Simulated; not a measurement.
A set of 12 reactions (substitution), with CCSD(T)/CBS values in kJ/mol:

```json
{"reaction": "`C[CH2][AlH][O][SiH3]` + CH₃SH → `CCSC` + `[AlH2][O][SiH3]`", "ΔE": "29.5"}
{"reaction": "`C[C](F)(Cl)[SnH3]` + H–F → `CC(F)(F)Cl` + `[SnH4]`", "ΔE": "17.0"}
{"reaction": "`C=C(C)CS` + `[OH][AlH2]` → `[AlH2][O]CS` + `C=CC`", "ΔE": "47.1"}
{"reaction": "`CCCCOC` + `O=CO` → `COCCOC=O` + `CC`", "ΔE": "37.5"}
{"reaction": "`N/C=C\\F` + H–F → `F/C=C/F` + NH₃", "ΔE": "52.9"}
{"reaction": "`OC([SiH3])Cl` + H₂Te → `[SiH3]C(Cl)[TeH]` + H₂O", "ΔE": "-57.1"}
{"reaction": "`BC[SiH](C)F` + `NN` → `CNN` + `BC[SiH2]F`", "ΔE": "76.5"}
{"reaction": "`BCBS` + `[SiH3]CS` → `BCSC[SiH3]` + `BS`", "ΔE": "63.5"}
{"reaction": "`CC#CC=S` + `[OH][GeH3]` → `CC#C[O][GeH3]` + `C=S`", "ΔE": "91.3"}
{"reaction": "`C[Si]1(F)[SiH2]S1` + `N[SiH](N)S` → `CN[SiH](N)S` + `F[SiH]1[SiH2]S1`", "ΔE": "94.4"}
{"reaction": "`CCCCC(C)C` + HCl → `CCCCCl` + `CCC`", "ΔE": "21.9"}
{"reaction": "`CB1O[SiH2]1` + `CC[NH][AlH2]` → `CC[N](C)[AlH2]` + `B1O[SiH2]1`", "ΔE": "91.9"}
```

Gas-phase electronic energies from the program, PBE0-D4/def2-TZVP geometries. CCSD(T)/CBS adds triple-zeta CCSD(T) − MP2 to the extrapolated MP2 energy (def2 sets, frozen cores). This one scheme is used for every species. Double bonds are as drawn, so ΔE can hold a change between cis and trans. DFT in def2-TZVPP. B3LYP here is the variant with VWN-RPA as its local correlation; programs differ in this. def2 core potentials past Kr. For Ge, Sn, Te outer-core shells are correlated without core-valence functions, which leaves a few kJ/mol of doubt a bond. Scalar relativity is left out up to krypton. One conformer a species, not always the lowest. Close contacts that the SMILES don't draw, and that count in the energies: S···Al 2.54 Å in `[AlH2][O]CS`.

Q: Give the mean, mean absolute and largest difference (level minus CCSD(T)/CBS, kJ/mol) for: PBE-D4, B3LYP-D4, ωB97X-V, ωB97M-V, B2PLYP, PBE0, B3LYP, HF/def2-TZVPP, SCS-MP2/def2-TZVPP, CCSD/def2-TZVPP, CCSD(T)/def2-TZVPP, HF/def2-QZVPP, SCS-MP2/def2-QZVPP, MP2/CBS(def2). (An estimate is asked.)

A: The calculation gave: 
| level | mean | mean absolute | largest |
| --- | --- | --- | --- |
| PBE-D4 | -2.2 | 6.8 | 17.6 |
| B3LYP-D4 | -3.0 | 6.6 | 19.2 |
| ωB97X-V | -4.5 | 8.6 | -27.6 |
| ωB97M-V | -2.2 | 6.8 | -24.2 |
| B2PLYP | -2.1 | 6.6 | -20.9 |
| PBE0 | -1.9 | 8.0 | -27.2 |
| B3LYP | -3.5 | 10.8 | 31.4 |
| HF/def2-TZVPP | -7.1 | 15.2 | -49.8 |
| SCS-MP2/def2-TZVPP | -1.6 | 2.9 | -9.5 |
| CCSD/def2-TZVPP | -1.4 | 5.1 | -17.5 |
| CCSD(T)/def2-TZVPP | -1.3 | 4.2 | -13.2 |
| HF/def2-QZVPP | -7.2 | 14.9 | -48.9 |
| SCS-MP2/def2-QZVPP | -0.7 | 2.1 | 4.5 |
| MP2/CBS(def2) | 3.3 | 6.4 | -16.1 |

The largest T1 diagnostic in the set is 0.017, for `B1O[SiH2]1` (customary mark 0.02).

CCSD(T)/CBS is a level of theory with its own doubt, and the functionals carry their triple-zeta basis error, so these figures describe this set and don't rank the functionals.

Wall-clock times of runs on species here (2 to 23 atoms): PBE-D4/def2-TZVPP single point (47 runs), 0.2 to 10 s each on 2 to 4 threads, plus one NVIDIA H100 GPU for 3 of the runs; B3LYP-D4/def2-TZVPP single point (47 runs), 0.25 to 13 s each on 2 to 4 threads, plus one NVIDIA H100 GPU for 3 of the runs; wB97X-V/def2-TZVPP single point (47 runs), 0.4 to 25 s each on 2 to 4 threads, plus one NVIDIA H100 GPU for 3 of the runs; CCSD(T)/def2-QZVPP single point (14 runs), 0.75 s to 8 min each on 2 to 4 threads, plus one NVIDIA H100 GPU for one of the runs; MP2/def2-QZVPP single point (33 runs), 3.4 to 55 s each on 2 to 4 threads, plus one NVIDIA H100 GPU for 4 of the runs; PBE0-D4/def2-TZVP vibrational analysis (36 runs), 0.8 s to 5.5 min each on 2 to 4 threads. They ran on various AMD EPYC, Arm Neoverse and Intel Xeon processors (where recorded). Some hosts and some GPUs were shared, and the program was a development build.
